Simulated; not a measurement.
CH$_{6}$BFOSi, SMILES `B[Si](C)(O)F`. Total charge 0; spin multiplicity 1.

| atom | x (Å) | y (Å) | z (Å) |
| --- | --- | --- | --- |
| B1 | 0.864 | 1.595 | 0.704 |
| Si2 | -0.165 | -0.118 | 0.469 |
| C3 | 0.164 | -0.962 | -1.156 |
| O4 | -1.746 | 0.283 | 0.664 |
| F5 | 0.215 | -1.198 | 1.602 |
| H6 | 1.759 | 1.712 | 1.488 |
| H7 | 0.611 | 2.541 | 0.017 |
| H8 | -0.114 | -0.319 | -1.993 |
| H9 | 1.221 | -1.223 | -1.259 |
| H10 | -0.413 | -1.889 | -1.230 |
| H11 | -2.397 | -0.421 | 0.694 |

Q: List the harmonic frequencies (cm⁻¹, unscaled) at PBE0-D4/def2-TZVP. (Estimate.)

A: the program gave: 52, 146, 161, 182, 210, 236, 301, 339, 594, 628, 694, 755, 769, 817, 900, 908, 941, 1174, 1275, 1442, 1447, 2591, 2675, 3045, 3126, 3139, 3912.

Q: Is this a minimum?

A: Yes, all 27 modes are real.

Q: Give the ideal-gas thermochemistry at 298.15 K and 1 bar (rigid rotor, harmonic oscillator; point group C1, symmetry number 1).

A: Zero-point energy 194.2 kJ/mol; H(298) − E = 218.3 kJ/mol; entropy 364.3 J/(mol·K), of which translation 165.2, rotation 110.6, vibration 88.5; G(298) − E = 109.7 kJ/mol. Modes under 100 cm⁻¹ are hindered rotations or soft bends, so the harmonic entropy is rough.

Wall-clock times of runs on this molecule (11 atoms): PBE0-D4/def2-TZVP relaxation, 1.8 min; PBE0-D4/def2-TZVP vibrational analysis, 2.2 min. They ran on 4 threads of Arm Neoverse V1. The hosts were shared with other jobs. The program was a development build.
